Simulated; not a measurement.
**Nudged elastic band run: NaBe₂₇**

The input (input.yaml):

```yaml
crystal:
  lattice:
    - [6.87, 0.0, 0.0]
    - [3.435, 5.949595, 0.0]
    - [0.0, 0.0, 15.58843]
  atoms:
    - { symbol: Be, position: [0.0, 0.0, 0.0641501] }
    - { symbol: Be, position: [0.3333333, 0.0, 0.0641501] }
    - { symbol: Be, position: [0.6666667, 0.0, 0.0641501] }
    - { symbol: Be, position: [0.0, 0.3333333, 0.0641501] }
    - { symbol: Be, position: [0.3333333, 0.3333333, 0.0641501] }
    - { symbol: Be, position: [0.6666667, 0.3333333, 0.0641501] }
    - { symbol: Be, position: [0.0, 0.6666667, 0.0641501] }
    - { symbol: Be, position: [0.3333333, 0.6666667, 0.0641501] }
    - { symbol: Be, position: [0.6666667, 0.6666667, 0.0641501] }
    - { symbol: Be, position: [-0.11069626, 0.22260431, 0.18049754] }
    - { symbol: Be, position: [0.22242895, 0.22190983, 0.18199579] }
    - { symbol: Be, position: [0.55471031, 0.22277094, 0.18039804] }
    - { symbol: Be, position: [-0.11143657, 0.55576377, 0.1819982] }
    - { symbol: Be, position: [0.22233549, 0.55565843, 0.18198074] }
    - { symbol: Be, position: [0.5549861, 0.55668906, 0.18093586] }
    - { symbol: Be, position: [-0.11054804, 0.88804765, 0.1804091] }
    - { symbol: Be, position: [0.22332554, 0.88833529, 0.18094992] }
    - { symbol: Be, position: [0.55487061, 0.88820537, 0.18082745] }
    - { symbol: Be, position: [0.00224356, -0.00105897, 0.29442056] }
    - { symbol: Be, position: [0.33368708, -0.00057025, 0.29932067] }
    - { symbol: Be, position: [0.66541418, -0.00127471, 0.29376092] }
    - { symbol: Be, position: [-0.00042717, 0.3329017, 0.2993841] }
    - { symbol: Be, position: [0.33423297, 0.33290291, 0.29930116] }
    - { symbol: Be, position: [0.665601, 0.33561223, 0.29434407] }
    - { symbol: Be, position: [-0.00042751, 0.66756486, 0.29931314] }
    - { symbol: Be, position: [0.3335959, 0.66691264, 0.29937103] }
    - { symbol: Be, position: [0.66608723, 0.66701666, 0.29931417] }
    - { symbol: Na, position: [0.77121737, 0.10668109, 0.44710172] }
basis:
  ecutwfc: 420.0
kpoints:
  mp_grid: { grid: [4, 4, 1] }
hamiltonian:
  xc: pbe
  dispersion: d3bj
scf:
  occupations: { method: fermi_dirac, width: 0.05 }
  lower_state_search: "off"
neb:
  images: 3
  f_tol: 0.05
  initial_path: idpp
  max_iterations: 78
  constraints: [{ sites: [0, 1, 2, 3, 4, 5, 6, 7, 8] }]
  final_atoms:
    - { symbol: Be, position: [0.0, 0.0, 0.0641501] }
    - { symbol: Be, position: [0.3333333, 0.0, 0.0641501] }
    - { symbol: Be, position: [0.6666667, 0.0, 0.0641501] }
    - { symbol: Be, position: [0.0, 0.3333333, 0.0641501] }
    - { symbol: Be, position: [0.3333333, 0.3333333, 0.0641501] }
    - { symbol: Be, position: [0.6666667, 0.3333333, 0.0641501] }
    - { symbol: Be, position: [0.0, 0.6666667, 0.0641501] }
    - { symbol: Be, position: [0.3333333, 0.6666667, 0.0641501] }
    - { symbol: Be, position: [0.6666667, 0.6666667, 0.0641501] }
    - { symbol: Be, position: [-0.11195636, 0.22277094, 0.18039804] }
    - { symbol: Be, position: [0.22263707, 0.22260431, 0.18049754] }
    - { symbol: Be, position: [0.55576228, 0.22190983, 0.18199579] }
    - { symbol: Be, position: [-0.11168057, 0.55668906, 0.18093586] }
    - { symbol: Be, position: [0.22189676, 0.55576377, 0.1819982] }
    - { symbol: Be, position: [0.55566882, 0.55565843, 0.18198074] }
    - { symbol: Be, position: [-0.11179606, 0.88820537, 0.18082745] }
    - { symbol: Be, position: [0.22278529, 0.88804765, 0.1804091] }
    - { symbol: Be, position: [0.55665887, 0.88833529, 0.18094992] }
    - { symbol: Be, position: [-0.00125249, -0.00127471, 0.29376092] }
    - { symbol: Be, position: [0.33557689, -0.00105897, 0.29442056] }
    - { symbol: Be, position: [0.66702041, -0.00057025, 0.29932067] }
    - { symbol: Be, position: [-0.00106567, 0.33561223, 0.29434407] }
    - { symbol: Be, position: [0.33290616, 0.3329017, 0.2993841] }
    - { symbol: Be, position: [0.6675663, 0.33290291, 0.29930116] }
    - { symbol: Be, position: [-0.00057944, 0.66701666, 0.29931417] }
    - { symbol: Be, position: [0.33290582, 0.66756486, 0.29931314] }
    - { symbol: Be, position: [0.66692923, 0.66691264, 0.29937103] }
    - { symbol: Na, position: [1.1045507, 0.10668109, 0.44710172] }
  order_check: true
```

Run as:

```bash
$ dft run input.yaml --threads 2 --pin off --max-ram 5120MiB --backend cpu --events-out ev --progress --plain --runs-dir out
```

Output, in part (warnings, iteration lines):

```
NEB end point (image 0): max|allowed force component| = 2.603e-2 eV/Å (the criterion of neb.relax_end_points is 1.000e-2)
NEB end point (image 4): max|allowed force component| = 2.603e-2 eV/Å (the criterion of neb.relax_end_points is 1.000e-2)
NEB iter   1: max|band force component| = 5.757e-1 eV/Å  barrier→ = 0.0909 eV  barrier← = 0.0909 eV  Δτ_max = 0.2000 Å  (40 SCF iters)
NEB iter   2: max|band force component| = 1.102e-1 eV/Å  barrier→ = 0.0116 eV  barrier← = 0.0116 eV  CI = image 2  Δτ_max = 0.0585 Å  (21 SCF iters)
NEB iter   3: max|band force component| = 4.044e-2 eV/Å  barrier→ = 0.0082 eV  barrier← = 0.0082 eV  CI = image 2  CI's point: of a kind that is not told: the force calls were inconclusive, a negative curvature could not be distinguished from the path's own, the only one lies far off the path, or fixed occupations may fill a level only in part  Δτ_max = 0.0000 Å  (277 SCF iters)
```

The forces met the threshold. By the program's own check the climbing image is of a kind that is not told: the force calls were inconclusive, a negative curvature could not be distinguished from the path's own, the only one lies far off the path, or fixed occupations may fill a level only in part (lowest curvatures found: -0.66 and -0.02 eV/Å²). Limits of this set-up: coarse k mesh, thin slab, slab without dipole correction.

Final band (atoms are numbered from 1 in the order of the input):

```json
{"image": "0", "path coordinate (Å)": "0.00", "energy (eV)": "0.000", "Be21–Na28 (Å)": "2.71", "Be20–Na28 (Å)": "4.14", "Be22–Na28 (Å)": "3.55"}
{"image": "1", "path coordinate (Å)": "0.59", "energy (eV)": "0.003", "Be21–Na28 (Å)": "2.94", "Be20–Na28 (Å)": "3.77", "Be22–Na28 (Å)": "3.27"}
{"image": "2", "path coordinate (Å)": "1.18", "energy (eV)": "0.008", "Be21–Na28 (Å)": "3.26", "Be20–Na28 (Å)": "3.32", "Be22–Na28 (Å)": "3.01"}
{"image": "3", "path coordinate (Å)": "1.75", "energy (eV)": "0.004", "Be21–Na28 (Å)": "3.69", "Be20–Na28 (Å)": "2.99", "Be22–Na28 (Å)": "2.85"}
{"image": "4", "path coordinate (Å)": "2.33", "energy (eV)": "0.000", "Be21–Na28 (Å)": "4.14", "Be20–Na28 (Å)": "2.75", "Be22–Na28 (Å)": "2.74"}
```

The run took 6.1 min on 2 threads of AMD EPYC 9R14 (Zen 4), with other jobs on the host, peak memory 2 GiB.
